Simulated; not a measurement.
Trend from V+ to Db+: ionisation energy by Delta-SCF between NIST ground configurations, and size. All-electron calculation, Dirac Kohn-Sham, PBE, spin-unpolarised, spherical densities, finite nucleus; open shells are shared between the two j in proportion to 2j + 1; Fermi nuclear charge, rms radius of each element as measured or else 0.836 A^(1/3) + 0.57 fm. Program: a radial shooting solver on a logarithmic mesh with Libxc functionals.

species      configuration  configuration of the ion  IE (eV)  NIST (eV)       kind   -e(HOMO) (eV)  outermost  <r> outermost (bohr)  r at 0.001 e/bohr^3 (bohr)
V+                [Ar] 3d4                  [Ar] 3d3   14.834      14.63       exp.   8.965 (3d5/2)      3d5/2                  1.56                        3.69
Nb+               [Kr] 4d4                  [Kr] 4d3   14.039     14.320  semi-emp.   9.242 (4d5/2)      4d5/2                  2.07                        4.09
Ta+      [Xe] 4f14 5d3 6s1             [Xe] 4f14 5d3   14.970       16.2  semi-emp.  10.235 (5d5/2)      6s1/2                  3.07                        4.39
Db+      [Rn] 5f14 6d2 7s2         [Rn] 5f14 6d2 7s1   16.952         14     theory  10.131 (6d5/2)      7s1/2                  2.91                        4.52

Reference values: NIST Atomic Spectra Database (exp. = measured, semi-emp. = semi-empirical, theory = theoretical value adopted there). Spin polarisation and multiplet splitting are left out, so open shells lie too high by an amount that depends on their filling. Sharing an open shell by 2j + 1 raises it above the true ground level by a part of the spin-orbit splitting, which enters the differences from NIST.

Beside tabulated values, note that spin-unpolarised runs miss the spin-polarisation part of the exchange energy of open shells.

Timing: 8 timed runs behind this needed 0.07 to 0.2 s of wall time each (median 0.14 s), on one thread (processor not recorded).
